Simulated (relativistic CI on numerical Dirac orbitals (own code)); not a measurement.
Radial Dirac CI calculation of Ne.

Command:

```sh
python run_levels.py task.json out
```

Input:

```
atom Ne  Z=10  charge=0  electrons=10
nucleus A=20  rms_radius_fm=3.9072
hamiltonian dirac-coulomb  breit=on  qed=on  c_scale=1
orbitals kli  potential=per-configuration
slater_scale 1
correlation none
mixing on
grid step=0.03 r_max=102.8
scf mixing=0.4 start=green max_iterations=150 tolerance=2e-08 node_fill=0.05
configurations
  [He] 2s2 2p6
  [He] 2s2 2p5 3s
  [He] 2s2 2p5 3p
  [He] 2s2 2p5 3d
end
```

Output:

```
SCF 1: [He] 2s2 2p6
 iter      energy (Ha)   residual   last orbital (Ha)
    1      -127.737486   6.68e-01     -1.58961
    2      -128.621978   1.81e-01     -1.02556
    3      -128.686978   2.02e-02     -0.83022
    4      -128.689007   2.01e-02     -0.85906
    5      -128.689648   1.64e-04     -0.83780
    6      -128.689647   2.10e-04     -0.83769
    7      -128.689652   8.74e-06     -0.83787
    8      -128.689652   2.69e-06     -0.83787
    9      -128.689652   3.33e-07     -0.83788
   10      -128.689652   2.00e-08     -0.83788
   11      -128.689652   1.61e-09     -0.83788
SCF 2: [He] 2s2 2p5 3s
 iter      energy (Ha)   residual   last orbital (Ha)
    1      -127.770266   4.62e-01     -0.22710
    2      -128.096571   1.38e-01     -0.19373
    3      -128.131938   1.59e-02     -0.17746
    4      -128.133082   9.31e-03     -0.17331
    5      -128.133236   1.08e-03     -0.17154
    6      -128.133217   3.76e-04     -0.17134
    7      -128.133222   6.06e-05     -0.17136
    8      -128.133220   3.69e-06     -0.17137
    9      -128.133220   2.01e-06     -0.17137
   10      -128.133220   7.16e-08     -0.17137
   11      -128.133220   3.44e-09     -0.17137
SCF 3: [He] 2s2 2p5 3p
 iter      energy (Ha)   residual   last orbital (Ha)
    1      -127.722464   4.42e-01     -0.13016
    2      -128.032109   1.33e-01     -0.11497
    3      -128.066270   1.81e-02     -0.10829
    4      -128.067155   6.92e-03     -0.10636
    5      -128.067286   6.41e-04     -0.10559
    6      -128.067276   1.80e-04     -0.10556
    7      -128.067278   1.90e-05     -0.10555
    8      -128.067277   3.09e-06     -0.10556
    9      -128.067277   1.18e-06     -0.10556
   10      -128.067277   3.17e-08     -0.10556
   11      -128.067277   2.28e-10     -0.10556
SCF 4: [He] 2s2 2p5 3d
 iter      energy (Ha)   residual   last orbital (Ha)
    1      -127.694360   3.72e-01     -0.05696
    2      -127.981976   1.25e-01     -0.05629
    3      -128.016339   1.91e-02     -0.05589
    4      -128.016831   6.11e-03     -0.05569
    5      -128.016887   1.36e-03     -0.05565
    6      -128.016898   7.80e-05     -0.05562
    7      -128.016898   6.54e-05     -0.05562
    8      -128.016897   3.43e-06     -0.05562
    9      -128.016897   6.09e-08     -0.05562
   10      -128.016897   1.44e-08     -0.05562
orbital energies (Ha): 1s -30.7996  2s -1.7028  2p1/2 -0.8416  2p3/2 -0.8379
configuration averages (Ha): Dirac-Coulomb, Breit, QED
  2p6                           -128.689652    0.016620    0.010664
  2p5 3s                        -128.133220    0.016477    0.010720
  2p5 3p                        -128.067277    0.016471    0.010710
  2p5 3d                        -128.016897    0.016469    0.010710
levels: no., configuration, term, J, E (cm-1), weight
   1 2p6                    1S   0                0.0  1.00
   2 2p5 3s                 3P*  2           121420.3  1.00
   3 2p5 3s                 3P*  1           121844.7  0.95
   4 2p5 3s                 3P*  0           122184.8  1.00
   5 2p5 3s                 1P*  1           123447.3  0.95
   6 2p5 3p                 3S   1           134965.4  0.97
   7 2p5 3p                 3D   3           135941.1  1.00
   8 2p5 3p                 3D   2           136112.5  0.77
   9 2p5 3p                 3D   1           136391.2  0.72
  10 2p5 3p                 1D   2           136593.0  0.47
  11 2p5 3p                 1P   1           137019.2  0.48
  12 2p5 3p                 3P   2           137120.4  0.50
  13 2p5 3p                 3P   0           137194.4  0.99
  14 2p5 3p                 3P   1           137285.6  0.65
lowest total energy -128.662373 Ha
end: converged
```

Against the reference input this run has: nuclear radius 3.9072 fm, grid step 0.03. The reference run ends at -128.662399 Ha with Breit and QED terms. With a changed speed of light or nuclear radius the levels are not those of the real ion, and the QED model is not rescaled.

With so few configurations and no correlation, terms lie too far apart (by 10 to 50 % or more near neutrality), their order can be wrong, and levels of other configurations are missing.
